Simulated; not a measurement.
Program: an electronic-structure code.

Input:

```yaml
crystal:
  periodic: [false, false, false]
  atoms:
    - { symbol: B, position_ang: [0.014522, -0.088948, -0.022522] }
    - { symbol: C, position_ang: [-0.016247, -0.037721, 1.555525] }
    - { symbol: H, position_ang: [-0.994271, -0.262115, 1.973476] }
    - { symbol: H, position_ang: [0.698767, -0.742647, 1.971806] }
    - { symbol: H, position_ang: [0.282736, 0.946665, 1.907064] }
    - { symbol: Cl, position_ang: [1.547495, 0.241758, -0.874315] }
    - { symbol: O, position_ang: [-1.03775, -0.366087, -0.805372] }
    - { symbol: H, position_ang: [-1.836351, -0.537606, -0.325661] }
basis:
  gaussian: { orbitals: "6-31G*" }
hamiltonian:
  xc: hf
md:
  timestep: 0.5
  n_steps: 25
  ensemble: nvt_langevin
  temperature: 3000.0
  initial_velocities: maxwell_boltzmann
  seed: 301183
  friction: 0.01
  masses: [{ species: B, mass: 0.0 }]
```

Run as:

```bash
$ dft run input.yaml --threads 1 --pin off --max-ram 2048MiB --backend cpu --events-out ev --progress --plain --runs-dir out
```

**Question.** Does this input run?

**Answer.** The program refused the input.

```
Error: invalid value for `md.masses[].mass`: must be finite and > 0; got 0 u
```

Cost: the run behind this (8 atoms in its input) lasted 0.03 s of wall time on one thread of Arm Neoverse V1. The host was shared, and the program was a development build.
